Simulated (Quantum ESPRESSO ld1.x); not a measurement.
Species: Cf2+. Configuration: [Rn] 5f10 (the NIST ground configuration). All-electron calculation, scalar-relativistic Kohn-Sham, exchange-only LDA, spin-polarised, spherical densities, point nucleus; open shells are filled with parallel spins first. Program: ld1.x of Quantum ESPRESSO 7.5.

Normalised radial functions P(r) = r R(r), r in bohr:

```
   r/bohr * 5d down, o 6p up (the largest magnitude, 1.33, reaches the edge; | marks zero, & curves that meet)
  0.00166                             &
 0.001917                             &
 0.002232                             &
 0.002577                             &
 0.002977                             &
 0.003465                             &
 0.004002                             &
 0.004622                             *o
 0.005381                             *o
 0.006214                             *o
 0.007234                             *o
 0.008354                             *o
 0.009648                             * o
  0.01123                             * o
  0.01297                             |*o
  0.01498                             |* o
  0.01744                             |* o
  0.02014                             | *o
  0.02326                             | *o
  0.02708                             |  *o
  0.03127                             |  o*
  0.03641                             |  o *
  0.04205                             | o   *
  0.04856                             |o      *
  0.05653                             o        *
  0.06529                           o |         *
   0.0754                          o  |          *
  0.08778                         o   |          *
   0.1014                        o    |        *
    0.118                         o   |     *
   0.1363                           o | *
   0.1574                         *   o
   0.1832                    *        |  o
   0.2116                *            |     o
   0.2444              *              |      o
   0.2845               *             |    o
   0.3286                    *        | o
   0.3795                           o*|
   0.4418                      o      |        *
   0.5102                   o         |                 *
   0.5939                    o        |                       *
   0.6859                       o     |                          *
   0.7922                             o                         *
   0.9222                             |      o              *
    1.065                             |            o  *
     1.23                             |          *     o
    1.432                             |      *           o
    1.654                             |   *             o
     1.91                             | *            o
    2.223                             |*         o
    2.568                             *       o
    2.989                             *    o
    3.452                             *  o
    3.987                             *o
    4.641                             *o
     5.36                             &
```

5d down: eigenvalue -137.72 eV, 2 radial nodes at r = 0.143, 0.385 bohr, <r> = 0.773 bohr, 90 % of the charge inside 1.12 bohr. 6p up: eigenvalue -38.026 eV, 4 radial nodes at r = 0.0547, 0.155, 0.353, 0.788 bohr, <r> = 1.64 bohr, 90 % of the charge inside 2.38 bohr.

Cost: the calculation behind this took 1.1 s of wall time on one thread (processor not recorded).
